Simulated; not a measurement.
Reactions of AlH6PSi (`[AlH2][SiH2]P`).

Program: an electronic-structure code. Geometries: PBE0-D4/def2-TZVP. ΔE: electronic, gas phase. CCSD(T)/CBS adds triple-zeta CCSD(T) − MP2 to the extrapolated MP2 energy (def2 sets, frozen cores). This one scheme is used for every species. def2 core potentials past Kr. For Te outer-core shells are correlated without core-valence functions, which leaves a few kJ/mol of doubt a bond. One conformer a species, not always the lowest. Close contacts that the SMILES don't draw, and that count in the energies: Al···Te 2.86 Å in `O=C[Te][SiH2][AlH2]`.

Order these by ΔE at CCSD(T)/CBS, lowest first. (An estimate is asked.)
A. `[AlH2][SiH2]P` + `C#N` → `N#C[SiH2]P` + `[AlH3]`
B. `[AlH2][SiH2]P` + `N=CS` → `[AlH2]/[N]=C\S` + `[SiH3]P`
C. `[AlH2][SiH2]P` + `O=C[TeH]` → `O=C[Te][SiH2][AlH2]` + PH₃
D. `[AlH2][SiH2]P` + CH₃NH₂ → `CNP` + `[AlH2][SiH3]`
E. `[AlH2][SiH2]P` + CH₃NH₂ → `CN[SiH2][AlH2]` + PH₃
F. `[AlH2][SiH2]P` + `C=C=N` → `C=C=[N][AlH2]` + `[SiH3]P`

F (-27.9 kcal/mol), B (-20.7 kcal/mol), C (-16.8 kcal/mol), A (-7.2 kcal/mol), E (-1.7 kcal/mol), D (+11.1 kcal/mol).

Largest T1 diagnostic: 0.016, for `O=C[TeH]`.

Wall times of runs on species here (3 to 12 atoms): PBE0-D4/def2-TZVP relaxation (16 runs), 1.1 to 63 s each; PBE0-D4/def2-TZVP vibrational analysis (14 runs), 3.6 s to 3.6 min each. They ran on 2 to 4 threads of various AMD EPYC, Arm Neoverse and Intel Xeon processors (where recorded). Some hosts were shared, and the program was a development build.
